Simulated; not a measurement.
The numbers below are computed, except where a source is named.
Q: The table gives one normalised radial function P(r) = r R(r) of Sg2+ in [Rn] 5f14 6d3 7s1 (r in bohr). Level of theory: scalar-relativistic Kohn-Sham, PBE, spin-unpolarised, spherical densities, finite nucleus; Fermi nuclear charge, rms radius 5.97 fm (estimated from 0.836 A^(1/3) + 0.57 fm) (a radial shooting solver on a logarithmic mesh with Libxc functionals).

r,P
0.0006479,0.0022
0.00103,0.0045
0.001639,0.0092
0.002627,0.0187
0.004179,0.0368
0.006646,0.0693
0.01057,0.1208
0.01681,0.1809
0.02695,0.1977
0.04286,0.0708
0.06817,-0.1942
0.1084,-0.2214
0.1738,0.2564
0.2764,0.2035
0.4396,-0.5230
0.6992,0.0645
1.121,1.0023
1.783,0.6735
2.836,0.1430
4.51,0.0075
7.23,0.0000

Which n and l does it have? It may be an empty orbital.

A: n = 6, l = 1: the number of nodes gives n - l - 1 = 4, the rise at small r (about r^(l+1), flatter next to the nucleus through relativity) gives l, and the extent must fit the shell. The curve is that of 6p. 6p: eigenvalue -58.314 eV, 4 radial nodes at r = 0.0490, 0.139, 0.313, 0.682 bohr, <r> = 1.36 bohr, 90 % of the charge inside 1.96 bohr.

Timing: the calculation behind this took 0.25 s (wall time) on one thread (processor not recorded).
